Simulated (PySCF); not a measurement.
PySCF job for BClH, SMILES Cl[BH] (connectivity only; charge and spin as stated), charge +1, multiplicity 1, CAM-B3LYP/def2-TZVPD. The structure is a stationary point at TPSSh-D3(BJ)/def2-TZVPD. The multiplicity is an assumed one; other spin states were not compared. The isomer is the one that the SMILES or the coordinates give; other isomers of the formula were not compared.

```python
import numpy as np
from pyscf import gto, scf, dft, lo
from pyscf.data import radii
from pyscf.prop.polarizability import rks as pol

mol = gto.M(
    atom='''
    B     0.00000000    0.00000000    1.12766648
    Cl    0.00000000    0.00000000   -0.46697744
    H     0.00000000    0.00000000    2.30028409
    ''',
    basis='def2-TZVPD',
    charge=1,
    spin=0,
    symmetry=True,
    symmetry_subgroup='C2v',
    max_memory=1600,
    verbose=4,
)
mf = dft.RKS(mol, xc='cam-b3lyp').density_fit(auxbasis='def2-universal-jkfit')
mf.grids.level = 3
mf.conv_tol = 1e-10
mf.max_cycle = 100
mf.kernel()
mf.analyze()

# [left out here: the lines that compute and print the populations, bond orders and multipoles]
```

It prints:

```
PySCF version 2.14.0

[INPUT] verbose = 4
[INPUT] num. atoms = 3
[INPUT] num. electrons = 22
[INPUT] charge = 1
[INPUT] spin (= nelec alpha-beta = 2S) = 0
[INPUT] symmetry True subgroup C2v
[INPUT] Mole.unit = angstrom
[INPUT] Symbol           X                Y                Z      unit          X                Y                Z       unit  Magmom
[INPUT]  1 B      0.000000000000   0.000000000000   1.127666480000 AA    0.000000000000   0.000000000000   2.130980807052 Bohr   0.0
[INPUT]  2 Cl     0.000000000000   0.000000000000  -0.466977440000 AA    0.000000000000   0.000000000000  -0.882459467951 Bohr   0.0
[INPUT]  3 H      0.000000000000   0.000000000000   2.300284090000 AA    0.000000000000   0.000000000000   4.346906938794 Bohr   0.0

nuclear repulsion = 33.7142282965982
point group symmetry = Coov, use subgroup C2v
symmetry origin: [0.00000000e+00 0.00000000e+00 8.21619989e-10]
symmetry axis x: [1. 0. 0.]
symmetry axis y: [0. 1. 0.]
symmetry axis z: [0. 0. 1.]
num. orbitals of irrep A1 = 42
num. orbitals of irrep A2 = 8
num. orbitals of irrep B1 = 21
num. orbitals of irrep B2 = 21
number of shells = 34
number of NR pGTOs = 135
number of NR cGTOs = 92
basis = def2-TZVPD
ecp = {}


[settings echo left out]
init E= -485.825899388804
HOMO (B2) = -0.454141285070541  LUMO (B2) = -0.0612788879550781  gap/eV = 10.69033
cycle= 1 E= -485.284924488255  delta_E= 0.541  |g|= 0.328  |ddm|= 1.31
HOMO (B2) = -0.749344039071374  LUMO (B1) = -0.365616362079244  gap/eV = 10.44176
cycle= 2 E= -485.296662769873  delta_E= -0.0117  |g|= 0.342  |ddm|= 0.524
HOMO (B2) = -0.750923725655532  LUMO (B2) = -0.312217541193794  gap/eV = 11.93780
cycle= 3 E= -485.329093072662  delta_E= -0.0324  |g|= 0.0615  |ddm|= 0.271
HOMO (B2) = -0.733507976157819  LUMO (B2) = -0.300087463323838  gap/eV = 11.79397
cycle= 4 E= -485.329678287396  delta_E= -0.000585  |g|= 0.0105  |ddm|= 0.0652
HOMO (B2) = -0.734018933263478  LUMO (B2) = -0.298062957769675  gap/eV = 11.86297
cycle= 5 E= -485.329697732424  delta_E= -1.94e-05  |g|= 0.00139  |ddm|= 0.0136
HOMO (B2) = -0.733902835793684  LUMO (B2) = -0.298161296031619  gap/eV = 11.85713
cycle= 6 E= -485.329698362492  delta_E= -6.3e-07  |g|= 0.000278  |ddm|= 0.00235
HOMO (B1) = -0.733985855263278  LUMO (B1) = -0.298216742917424  gap/eV = 11.85788
cycle= 7 E= -485.329698384288  delta_E= -2.18e-08  |g|= 5.09e-05  |ddm|= 0.000407
HOMO (B2) = -0.733975489699001  LUMO (B2) = -0.298213978656165  gap/eV = 11.85767
cycle= 8 E= -485.329698385333  delta_E= -1.05e-09  |g|= 1.28e-05  |ddm|= 8.11e-05
HOMO (B1) = -0.73397837962613  LUMO (B2) = -0.298214063983584  gap/eV = 11.85775
cycle= 9 E= -485.329698385396  delta_E= -6.28e-11  |g|= 1.15e-06  |ddm|= 2.08e-05
HOMO (B2) = -0.733978121013985  LUMO (B2) = -0.29821377985532  gap/eV = 11.85775
Extra cycle  E= -485.329698385397  delta_E= -7.96e-13  |g|= 3.33e-07  |ddm|= 1.82e-06
converged SCF energy = -485.329698385397
**** SCF Summaries ****
Total Energy =                        -485.329698385396796
Nuclear Repulsion Energy =              33.714228296598229
One-electron Energy =                 -728.382559044733512
Two-electron Energy =                  209.338632362738508
Two-electron Coulomb Energy =          241.696680998987631
DFT Exchange-Correlation Energy =      -32.358048636249109
HOMO-LUMO gap [eV] =                    11.857751701019399
Wave-function symmetry = A1
occupancy for each irrep:     A1   A2   B1   B2
                               7    0    2    2
**** MO energy ****
MO #1 (A1 #1), energy= -101.938071564099 occ= 2
MO #2 (A1 #2), energy= -9.87079572488283 occ= 2
MO #3 (A1 #3), energy= -7.63001780969376 occ= 2
MO #4 (B1 #1), energy= -7.62630848135627 occ= 2
MO #5 (B2 #1), energy= -7.62630848135628 occ= 2
MO #6 (A1 #4), energy= -7.24489308904472 occ= 2
MO #7 (A1 #5), energy= -1.2655101682191 occ= 2
MO #8 (A1 #6), energy= -0.874875265401332 occ= 2
MO #9 (A1 #7), energy= -0.802965147191564 occ= 2
MO #10 (B1 #2), energy= -0.733978121013985 occ= 2
MO #11 (B2 #2), energy= -0.733978121013985 occ= 2
MO #12 (B1 #3), energy= -0.29821377985532 occ= 0
MO #13 (B2 #3), energy= -0.29821377985532 occ= 0
MO #14 (A1 #8), energy= -0.171365609055421 occ= 0
MO #15 (A1 #9), energy= -0.129514936996021 occ= 0
MO #16 (B1 #4), energy= -0.091496887247164 occ= 0
MO #17 (B2 #4), energy= -0.0914968872471675 occ= 0
MO #18 (A1 #10), energy= -0.0844011532218989 occ= 0
MO #19 (A1 #11), energy= -0.0737896476778291 occ= 0
MO #20 (A2 #1), energy= -0.0558427726611775 occ= 0
MO #21 (A1 #12), energy= -0.0558426997929425 occ= 0
MO #22 (B1 #5), energy= -0.0163978356970098 occ= 0
MO #23 (B2 #5), energy= -0.0163978356970063 occ= 0
MO #24 (A1 #13), energy= 0.0150655307889451 occ= 0
MO #25 (A1 #14), energy= 0.0482646407711856 occ= 0
MO #26 (B1 #6), energy= 0.0518827588070767 occ= 0
MO #27 (B2 #6), energy= 0.0518827588070732 occ= 0
MO #28 (A2 #2), energy= 0.0591742828139727 occ= 0
MO #29 (A1 #15), energy= 0.0591744650499282 occ= 0
MO #30 (A1 #16), energy= 0.0627616799728954 occ= 0
MO #31 (B1 #7), energy= 0.0674899286805424 occ= 0
MO #32 (B2 #7), energy= 0.0674899286805388 occ= 0
MO #33 (A1 #17), energy= 0.136942590361013 occ= 0
MO #34 (B1 #8), energy= 0.197623085177504 occ= 0
MO #35 (B2 #8), energy= 0.197623085177497 occ= 0
MO #36 (A1 #18), energy= 0.225793840361945 occ= 0
MO #37 (A2 #3), energy= 0.292711255509045 occ= 0
MO #38 (A1 #19), energy= 0.292711371071906 occ= 0
MO #39 (A1 #20), energy= 0.297771643280493 occ= 0
MO #40 (B1 #9), energy= 0.312958755221603 occ= 0
MO #41 (B2 #9), energy= 0.312958755221599 occ= 0
MO #42 (A1 #21), energy= 0.363862699191795 occ= 0
MO #43 (A2 #4), energy= 0.427803475340968 occ= 0
MO #44 (A1 #22), energy= 0.427803769033677 occ= 0
MO #45 (B1 #10), energy= 0.446916145545808 occ= 0
MO #46 (B2 #10), energy= 0.44691614554575 occ= 0
MO #47 (A1 #23), energy= 0.511932984276751 occ= 0
MO #48 (A1 #24), energy= 0.563899065171654 occ= 0
MO #49 (B1 #11), energy= 0.6414369119173 occ= 0
MO #50 (B2 #11), energy= 0.641436911917276 occ= 0
MO #51 (B1 #12), energy= 0.75318432627639 occ= 0
MO #52 (B2 #12), energy= 0.753184326276399 occ= 0
MO #53 (A1 #25), energy= 0.834120336602375 occ= 0
MO #54 (A1 #26), energy= 0.877287464461194 occ= 0
MO #55 (A1 #27), energy= 1.03575949425323 occ= 0
MO #56 (A1 #28), energy= 1.15338368657285 occ= 0
MO #57 (A1 #29), energy= 1.38205235439831 occ= 0
MO #58 (A2 #5), energy= 1.38205235850684 occ= 0
MO #59 (B1 #13), energy= 1.44556331133778 occ= 0
MO #60 (B2 #13), energy= 1.44556331133778 occ= 0
MO #61 (B1 #14), energy= 1.53647729493182 occ= 0
MO #62 (B2 #14), energy= 1.53647729493182 occ= 0
MO #63 (B1 #15), energy= 1.55327938639895 occ= 0
MO #64 (B2 #15), energy= 1.55327938639895 occ= 0
MO #65 (A2 #6), energy= 1.63710170581097 occ= 0
MO #66 (A1 #30), energy= 1.63710181737874 occ= 0
MO #67 (A1 #31), energy= 1.65494736597796 occ= 0
MO #68 (A1 #32), energy= 1.68948037243495 occ= 0
MO #69 (A2 #7), energy= 1.68948042253922 occ= 0
MO #70 (A1 #33), energy= 1.72060476137702 occ= 0
MO #71 (B1 #16), energy= 1.76318792765037 occ= 0
MO #72 (B2 #16), energy= 1.76318792765036 occ= 0
MO #73 (B1 #17), energy= 1.86993519411011 occ= 0
MO #74 (B2 #17), energy= 1.86993519411011 occ= 0
MO #75 (B1 #18), energy= 2.15058266463966 occ= 0
MO #76 (B2 #18), energy= 2.15058266463964 occ= 0
MO #77 (A1 #34), energy= 2.15749873424871 occ= 0
MO #78 (A2 #8), energy= 2.17828981896126 occ= 0
MO #79 (A1 #35), energy= 2.17829029063322 occ= 0
MO #80 (B1 #19), energy= 2.32748713637398 occ= 0
MO #81 (B2 #19), energy= 2.32748713637398 occ= 0
MO #82 (A1 #36), energy= 2.40833754515011 occ= 0
MO #83 (A1 #37), energy= 2.72793629840377 occ= 0
MO #84 (B1 #20), energy= 2.99580282200514 occ= 0
MO #85 (B2 #20), energy= 2.99580282200515 occ= 0
MO #86 (A1 #38), energy= 3.39932579995504 occ= 0
MO #87 (A1 #39), energy= 3.67096024850364 occ= 0
MO #88 (B1 #21), energy= 10.5860225438782 occ= 0
MO #89 (B2 #21), energy= 10.5860225438783 occ= 0
MO #90 (A1 #40), energy= 11.2187461914815 occ= 0
MO #91 (A1 #41), energy= 14.1957601938862 occ= 0
MO #92 (A1 #42), energy= 25.3213233827351 occ= 0
 ** Mulliken pop on meta-lowdin orthogonal AOs  **
 ** Mulliken pop  **
pop of  0 B 1s            1.99973
pop of  0 B 2s            0.94587
pop of  0 B 3s            0.01485
pop of  0 B 4s            0.00011
pop of  0 B 5s            0.00069
pop of  0 B 6s            0.00015
pop of  0 B 2px           0.29613
pop of  0 B 2py           0.29613
pop of  0 B 2pz           0.97699
pop of  0 B 3px           0.00667
pop of  0 B 3py           0.00667
pop of  0 B 3pz           0.02086
pop of  0 B 4px           0.00049
pop of  0 B 4py           0.00049
pop of  0 B 4pz           0.00086
pop of  0 B 3dxy          0.00000
pop of  0 B 3dyz          0.00366
pop of  0 B 3dz^2         0.00458
pop of  0 B 3dxz          0.00366
pop of  0 B 3dx2-y2       0.00000
pop of  0 B 4dxy          0.00000
pop of  0 B 4dyz          0.00042
pop of  0 B 4dz^2         0.00078
pop of  0 B 4dxz          0.00042
pop of  0 B 4dx2-y2       0.00000
pop of  0 B 5dxy          0.00000
pop of  0 B 5dyz          0.00159
pop of  0 B 5dz^2         0.00108
pop of  0 B 5dxz          0.00159
pop of  0 B 5dx2-y2       0.00000
pop of  0 B 4f-3          0.00000
pop of  0 B 4f-2          0.00000
pop of  0 B 4f-1          0.00109
pop of  0 B 4f+0          0.00621
pop of  0 B 4f+1          0.00109
pop of  0 B 4f+2          0.00000
pop of  0 B 4f+3          0.00000
pop of  1 Cl 1s           1.99999
pop of  1 Cl 2s           1.99968
pop of  1 Cl 3s           1.73996
pop of  1 Cl 4s           0.00639
pop of  1 Cl 5s           0.00055
pop of  1 Cl 6s           0.00031
pop of  1 Cl 2px          1.99991
pop of  1 Cl 2py          1.99991
pop of  1 Cl 2pz          1.99990
pop of  1 Cl 3px          1.67270
pop of  1 Cl 3py          1.67270
pop of  1 Cl 3pz          1.40151
pop of  1 Cl 4px          0.00743
pop of  1 Cl 4py          0.00743
pop of  1 Cl 4pz          0.01013
pop of  1 Cl 5px          0.00018
pop of  1 Cl 5py          0.00018
pop of  1 Cl 5pz          0.00152
pop of  1 Cl 6px          0.00010
pop of  1 Cl 6py          0.00010
pop of  1 Cl 6pz          0.00049
pop of  1 Cl 7px          0.00001
pop of  1 Cl 7py          0.00001
pop of  1 Cl 7pz          0.00041
pop of  1 Cl 3dxy         0.00000
pop of  1 Cl 3dyz         0.00738
pop of  1 Cl 3dz^2        0.01988
pop of  1 Cl 3dxz         0.00738
pop of  1 Cl 3dx2-y2      0.00000
pop of  1 Cl 4dxy         0.00000
pop of  1 Cl 4dyz         0.00000
pop of  1 Cl 4dz^2        0.00101
pop of  1 Cl 4dxz         0.00000
pop of  1 Cl 4dx2-y2      0.00000
pop of  1 Cl 5dxy         0.00000
pop of  1 Cl 5dyz         0.00016
pop of  1 Cl 5dz^2        0.00089
pop of  1 Cl 5dxz         0.00016
pop of  1 Cl 5dx2-y2      0.00000
pop of  1 Cl 4f-3         0.00000
pop of  1 Cl 4f-2         0.00000
pop of  1 Cl 4f-1         0.00051
pop of  1 Cl 4f+0         0.00130
pop of  1 Cl 4f+1         0.00051
pop of  1 Cl 4f+2         0.00000
pop of  1 Cl 4f+3         0.00000
pop of  2 H 1s            0.82281
pop of  2 H 2s            0.01273
pop of  2 H 3s            0.00389
pop of  2 H 2px           0.00071
pop of  2 H 2py           0.00071
pop of  2 H 2pz           0.00302
pop of  2 H 3px           0.00085
pop of  2 H 3py           0.00085
pop of  2 H 3pz           0.00089
 [note: PySCF takes these on meta-Lowdin orbitals]
 ** Mulliken atomic charges  **
charge of    0B =      0.40716
charge of    1Cl =      0.43929
charge of    2H =      0.15354

WARN: System has nonzero charge 1; the dipole moment is origin-dependent.
Location of origin: [0. 0. 0.]

Dipole moment(X, Y, Z, Debye):  0.00000,  0.00000,  3.08780
Mulliken charges [0.5278 0.2496 0.2226] spin [0. 0. 0.]
lowdin charges [-0.1295  1.0772  0.0523] spin [0. 0. 0.]
meta_lowdin charges [0.4072 0.4393 0.1535] spin [0. 0. 0.]
IAO charges [0.437  0.4107 0.1523] spin [0. 0. 0.]
bond order B1-Cl2: Mayer 1.846, Wiberg (Lowdin) 3.001
bond order B1-H3: Mayer 0.951, Wiberg (Lowdin) 0.943
bond order Cl2-H3: Mayer 0.029, Wiberg (Lowdin) 0.222
dipole / D [0.     0.     3.0878] traceless quadrupole (Buckingham) / D A [[-4.2132  0.      0.    ]
 [ 0.     -4.2132  0.    ]
 [ 0.      0.      8.4265]]
ESP charges [0.3142 0.4623 0.2235]
Isotropic polarizability 20.6870267105
Polarizability anisotropy 11.223629833
```

Self-consistency was reached.

Cost: about 4 core-seconds (a rough figure).
